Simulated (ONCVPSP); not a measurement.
**What one change does to a pseudopotential (plutonium, ONCV)**

ONCVPSP 4.0.1 input, shortened (lines: element, Z, core and valence counts, functional; n l f; lmax; l rc ep ncon nbas qcut; lloc lpopt rc5 dvloc0; l nproj debl; icmod fcfact rcfact), PBE, scalar-relativistic:

```
  Pu 94.00   13    5        4      upf
    1    0    2.00
    2    0    2.00
    2    1    6.00
    3    0    2.00
    3    1    6.00
    3    2   10.00
    4    0    2.00
    4    1    6.00
    4    2   10.00
    4    3   14.00
    5    0    2.00
    5    1    6.00
    5    2   10.00
    5    3    5.50
    6    0    2.00
    6    1    6.00
    6    2    0.50
    7    0    2.00
    3
    0    2.60    0.00    4    9    3.60
    1    1.90    0.00    4    7    5.00
    2    3.55    0.00    4    9    5.10
    3    1.75    0.00    3    8    9.70
    4    5    1.50    0.00
    0    2    0.50
    1    2    0.60
    2    3    0.30
    3    1    0.40
    3    2.00    1.40
```

In the p channel the program set the typed energies aside and used -0.865, 0.250 Ha.

All-electron outer shells of the reference configuration (PBE, scalar-relativistic, ld1.x):

| shell | level (eV) | outermost node (bohr) | outermost maximum (bohr) |
| --- | --- | --- | --- |
| 5d | -108.03 | 0.41 | 0.76 |
| 6s | -50.50 | 0.75 | 1.29 |
| 6p | -23.54 | 0.85 | 1.56 |
| 7s | -4.13 | 1.68 | 3.43 |
| 5f | -3.53 | 0.42 | 0.98 |
| 6d | -1.76 | 1.03 | 2.38 |

Change: local potential polynomial inside 1.50 bohr (lpopt 5, dvloc0 2 Ha).

Cutoffs: the cutoffs (Ha) at which the residual kinetic energy of the hardest occupied pseudo-wave falls to 1 and 0.1 mHa per electron; they do not see the model core or the augmentation charge, which bear on the density cutoff. Errors are all-electron minus pseudo energies relative to the spin-unpolarised reference configuration.

Q: How do hardness, ghosts and transferability respond?

A: The potential gets neither clearly harder nor softer (37 Ha and 41 Ha → 37 Ha and 41 Ha); the bound ghost in s disappears; the lowest positive-energy flag moves from p at 124.3 eV to s at 16.7 eV; of the 4 tests that both files solve, the error grows in 0 and shrinks in 1 by more than 15 % and 0.3 meV (median size 15.5 → 15.2 meV); the range in which the s phases agree narrows (upper end 3.6 → 0.5). In the separable form a ghost depends on how the local part lies against the semilocal potential of the channel, so the choice of the local part can create or remove one.

```csv
quantity,base,changed
"cutoff, loose",37 Ha,37 Ha
"cutoff, tight",41 Ha,41 Ha
bound ghosts,s,none
GHOST(+) flags under 300 eV,p at 124.3 eV,"s at 16.7 eV, p at 144.8 eV"
"error for 5f6 6s2 6p6 6d0 7s2, meV [ΔE -0.62 eV]",-28,-19
"error for 5f6 6s2 6p6 6d0 7s1, meV [ΔE 5.71 eV]",-18,-17
"error for 5f6 6s2 6p6 6d0 7s0, meV [ΔE 17.43 eV]",-13,-13
"error for 5f6 6s2 6p6 6d0 7s0 7p2, meV [ΔE 5.60 eV]",-9.4,-9.6
s: phases at 2.63 bohr within 0.05 rad from the reference energy up to (Ha; the scan ends near 5),3.6,0.5
p: phases at 1.93 bohr within 0.05 rad from the reference energy up to (Ha; the scan ends near 5),3.1,3.2
d: phases at 3.60 bohr within 0.05 rad from the reference energy up to (Ha; the scan ends near 5),3.1,3.1
f: phases at 1.77 bohr within 0.05 rad from the reference energy up to (Ha; the scan ends near 5),1.7,1.6
"rms error of d²Exc/dni dnj with the model core, mHa",2.25,2.25
```

 A true bound ghost makes a file unfit for plane-wave use even where its test errors are small: the radial tests pick states by their node count and pass the ghost by.

The phases are scanned on a grid, which can step over a narrow ghost, so a range of agreement may be shorter than given.

Run times: of two timed runs behind this, the shorter needed 9.2 s of wall time and the longer 9.8 s, on one thread (processor not recorded).
